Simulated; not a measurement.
Reactions of `C[SiH2]B(N)F`.

Gas-phase electronic energies from the program, PBE0-D4/def2-TZVP geometries. CCSD(T)/CBS is the MP2 limit (def2-TZVPP, def2-QZVPP) plus CCSD(T) − MP2 in def2-TZVPP, frozen cores. This one scheme is used for every species. DFT in def2-TZVPP. Triplets are unrestricted, without spin–orbit coupling. Each species was taken in one conformer, which may not be the lowest.

```
                                               reaction  PBE0-D4 (kJ/mol)  CCSD(T)/CBS(def2) (kJ/mol)
          `C[SiH2]B(N)F` + `NCF` → `C[SiH2]NCF` + `NBF`               -60                         -71
`C[SiH2]B(N)F` + `[AlH3]` → `C[SiH2][B](N)[AlH2]` + H–F               150                         152
                        `C[SiH2]B(N)F` → `B[Si](C)(N)F`                89                          72
           `C[SiH2]B(N)F` + HCl → `C[SiH2]B(F)Cl` + NH₃                33                          32
            `C[SiH2]B(N)F` + NH₃ → `NB(N)F` + `C[SiH3]`              -105                        -109
  `C[SiH2]B(N)F` + `O[SiH3]` → `C[SiH2]O[SiH3]` + `NBF`              -124                        -139
                        `C[SiH2]B(N)F` → `BN(C)[SiH2]F`                16                          -6
     `C[SiH2]B(N)F` → `[CH2]` (triplet) + `NB(F)[SiH3]`               471                         473
            `C[SiH2]B(N)F` + H–F → `C[SiH2]B(F)F` + NH₃               -23                         -25
         `C[SiH2]B(N)F` + CH₃SH → `CSB(N)F` + `C[SiH3]`               -78                         -80
```

Largest T1 diagnostic: 0.013, for `C[SiH2][B](N)[AlH2]`.

Wall times of runs on species here (2 to 14 atoms): PBE0-D4/def2-TZVPP single point (21 runs), 0.15 to 6.5 s each; MP2/def2-QZVPP single point (12 runs), 4.3 to 41 s each. They ran on 2 to 4 threads of various AMD EPYC, Arm Neoverse and Intel Xeon processors (where recorded). Some hosts were shared, so the times are rough. The program was a development build.
